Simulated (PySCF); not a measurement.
Excitations are Tamm–Dancoff values on a coarser integration grid. The basis has no diffuse functions, so Rydberg states are missing or too high.

Cartesian coordinates (Å):
```xyz
5

N      1.3000    -0.2485    -0.0387
C      0.1692    -0.0326    -0.0049
B     -1.2622     0.2408     0.0378
N     -2.4869     0.4753     0.0740
H      2.2799    -0.4350    -0.0682
```
Charge 0, spin multiplicity 1.

Problem. What is the computed vertical ionisation energy (Delta-SCF), S1 excitation (TDA), T1 excitation (TDA), LUMO and total energy (TPSSh-D3(BJ)/def2-TZVP // CAM-B3LYP-D3(BJ)/def2-TZVP in PySCF 2.14.0)?

Solution. 
- vertical ionisation energy (Delta-SCF) = 9.59 eV
- S1 excitation (TDA) = 3.22 eV
- T1 excitation (TDA) = 2.28 eV
- LUMO = -2.79 eV
- total energy = -173.0314 Ha
